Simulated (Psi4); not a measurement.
The Psi4 input:
```
memory 2 GB

molecule {
1 1
  F    -0.02102198    1.09099780   -0.29497178
  O     0.15918872    0.00284033    0.49466221
  F    -0.05000597   -1.09574117   -0.27308818
  H    -0.63425824    0.01996772    1.15524200
}

set basis aug-cc-pvdz

energy('cam-b3lyp')
print_variables()
```

### Question
Estimate the number of basis functions that CAM-B3LYP/aug-cc-pVDZ in Psi4 returns for this input.

### Answer
78

### Question
Estimate the total energy that CAM-B3LYP/aug-cc-pVDZ returns for this input.

### Answer
-274.8062 Eh

### Question
Give the nuclear repulsion energy at the level CAM-B3LYP/aug-cc-pVDZ.

### Answer
84.8759 Eh
